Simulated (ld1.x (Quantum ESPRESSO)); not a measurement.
**Transferability test, RRKJ potential for Os**

```json
{
  "Element": "osmium",
  "Generator": "ld1.x (Quantum ESPRESSO) 7.5",
  "Type": "norm-conserving RRKJ (Kleinman–Bylander form)",
  "Functional": "PBEsol",
  "Relativity": "scalar-relativistic",
  "Frozen core": "[Kr] 4d10 4f14 5s2",
  "Valence charge": "14",
  "Reference configuration": "5p6 5d6 6s1.5 6p0.5",
  "Partial waves": "6s (bound): rc 2.60 bohr; 5p (bound): rc 1.85 bohr; 5d (bound): rc 2.50 bohr",
  "Local potential": "the d channel",
  "Core correction": "Bessel-smoothed model core, default radius (core density twice the valence density)",
  "rho0": "0.01"
}
```

Occupied shells without a wave of their own: 6p. They enter only through the test configuration that unscreens the potential, and ld1.x also counts them in the model core charge.

Energies are relative to the spin-unpolarised reference configuration 5p6 5d6 6s1.5 6p0.5; without spin polarisation the order of configurations can differ from experiment. The frozen-core shift is the all-electron ΔE with the core orbitals held at their reference shape minus the fully relaxed ΔE.

ld1.x takes every shell without a wave as core, so the model core holds the 6p electrons as well and exchange and correlation see them twice. This cancels in the reference configuration, but the file is broken for other ones, and its errors say nothing about a proper core correction.

```
valence configuration  charge  ΔE all-electron (eV)  error AE − PS (meV)  frozen-core shift (meV)
      5p6 5d6 6s2 6p0       0                -2.518                  -48                     -0.7
      5p6 5d6 6s1 6p0      +1                 7.106                 -146                     +2.9
      5p6 5d6 6s0 6p0      +2                24.046                 -343                     +8.5
  5p6 5d6.5 6s1.5 6p0       0                -2.458                  -43                     +2.9
      5p6 5d7 6s1 6p0       0                -2.191                  -50                     +7.8
      5p6 5d4 6s0 6p0      +4                94.434                 -655                      +83
      5p6 5d6 6s0 6p2       0                 8.034                 +163                     +1.8
```

A variational frozen-core shift is positive and of second order in the change. This column holds negative values, so the frozen-core run of ld1.x carries numerical noise or an error of first order here, and the column gives no more than the rough size of the effect.

Note: ghost state, extra bound levels that the all-electron valence spectrum of the same l lacks: s at -40.6 eV. A true bound ghost makes a file unfit for plane-wave use.

The calculation behind this needed 3 s of wall time on one thread (processor not recorded).
